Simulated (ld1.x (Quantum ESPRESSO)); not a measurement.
Plane-wave convergence, PAW potential for Lu

* Element: Lu (Z = 71)
* Generator: ld1.x (Quantum ESPRESSO) 7.5
* Type: PAW
* Functional: PBE
* Relativity: non-relativistic
* Frozen core: [Kr] 4d10
* Valence charge: 25
* Reference configuration: 4f14 5s2 5p6 5d1 6s0.5 6p0 (charge +1.5)
* Partial waves: 5s (bound): rcut 2.15, rcutus 2.40 bohr; 6s (bound): rcut 2.15, rcutus 2.40 bohr; 5p (bound): rcut 1.85, rcutus 1.95 bohr; 6p (bound, empty): rcut 1.85, rcutus 1.95 bohr; 5d (bound): rcut 2.25, rcutus 2.95 bohr; 5d channel at 3.75 Ry: rcut 2.25, rcutus 2.95 bohr; 4f (bound): rcut 1.00, rcutus 1.30 bohr; 4f channel at 2.4 Ry: rcut 1.00, rcutus 1.30 bohr
* Local potential: all-electron potential smoothed inside 1.70 bohr (lloc = -1)
* Core correction: Bessel-smoothed model core inside 1.35 bohr
* Augmentation charge: PSQ, inside the norm-conserving radii

The pseudo-atom Hamiltonian at the reference potential is diagonalised in spherical Bessel functions j_l(qr) that vanish at 20 bohr, with q² up to the cutoff. All-electron valence levels (Ry): 5s -4.4763, 6s -0.8879, 5p -2.9526, 6p -0.6216, 5d -0.8811, 4f -1.8612.

Q: How do the lowest levels (Ry) of each channel move with the cutoff, and are there ghosts?

A:

```tsv
cutoff (Ry)	s #1	s #2	p #1	p #2	d #1	f #1	Σ f·Δε (mRy)
8	-4.4728	-0.8446	-2.7455	-0.5817	-0.8616	-0.1899	24690.2
15	-4.4761	-0.8846	-2.9417	-0.6142	-0.8809	-0.1902	23462.4
30	-4.4763	-0.8879	-2.9524	-0.6215	-0.8811	-0.1904	23394.1
45	-4.4763	-0.8880	-2.9526	-0.6216	-0.8811	-1.0053	11983.6
70	-4.4763	-0.8880	-2.9527	-0.6216	-0.8811	-1.8484	180.3
100	-4.4763	-0.8880	-2.9527	-0.6216	-0.8811	-1.8600	17.4
160	-4.4763	-0.8880	-2.9527	-0.6216	-0.8811	-1.8611	1.8
230	-4.4763	-0.8880	-2.9527	-0.6216	-0.8811	-1.8612	0.4
400	-4.4763	-0.8880	-2.9527	-0.6216	-0.8811	-1.8612	0.0
```

Result: no extra level below or beside the all-electron valence levels (s, p, d, f tested); 10 mRy is reached at 120 Ry and 1 mRy at 180 Ry.

Test run stopped at test 4 of 7 (negative rho).

The calculation behind this took 1.9 s on one thread (processor not recorded).
